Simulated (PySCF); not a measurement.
Lowest singlet excitation (eV) of eight silicon and germanium compounds: TDA-PBE beside TDA-ωB97X, computed with PySCF for isolated molecules in the bases named; differences from unrounded values. The eight are the first of their class met in an unordered collection, after screening for sound electronic states; none was chosen by its value. Each molecule has one DFT geometry for both levels.

```tsv
molecule	basis	TDA-ωB97X
C2H9FOSi2, SMILES CO[Si@H](F)[SiH2]C	def2-SVPD	7.05
Ge(Cl)3(SH) (Cl3GeHS), SMILES [Cl][Ge]([Cl])([SH])[Cl]	def2-SVPD	5.13
C2H5NO2Si, SMILES CO[SiH2]N=C=O	def2-SVPD	7.17
C4H11FSi, SMILES C(C)(C)C[SiH2]F	def2-SVPD	8.05
C₃H₇FSi₂, SMILES C#C[SiH2][C@H](F)[SiH3]	def2-SVPD	6.03
C₃H₉FOSi, SMILES CC(C)(F)[SiH2]O	def2-SVPD	7.36
C3H9FSi2, SMILES [SiH3]/C(=C/F)C[SiH3]	def2-SVPD	6.95
3-ethenylsiletane (C5H10Si), SMILES C1(C=C)C[SiH2]C1	def2-SVPD	7.19
```

Estimate the TDA-PBE values and say how TDA-PBE differs from TDA-ωB97X over the set. (The exact figures need the calculation; the answer reports its results.)


```csv
molecule,TDA-PBE,difference
"C2H9FOSi2, SMILES CO[Si@H](F)[SiH2]C",6.07,-0.98
"Ge(Cl)3(SH) (Cl3GeHS), SMILES [Cl][Ge]([Cl])([SH])[Cl]",3.90,-1.22
"C2H5NO2Si, SMILES CO[SiH2]N=C=O",6.02,-1.15
"C4H11FSi, SMILES C(C)(C)C[SiH2]F",6.83,-1.22
"C₃H₇FSi₂, SMILES C#C[SiH2][C@H](F)[SiH3]",5.70,-0.34
"C₃H₉FOSi, SMILES CC(C)(F)[SiH2]O",6.08,-1.29
"C3H9FSi2, SMILES [SiH3]/C(=C/F)C[SiH3]",5.60,-1.36
"3-ethenylsiletane (C5H10Si), SMILES C1(C=C)C[SiH2]C1",5.79,-1.40
```
TDA-PBE lies below TDA-ωB97X in 8 and above it in 0 of the eight; the mean signed difference is -1.12 and the largest -1.40 eV.
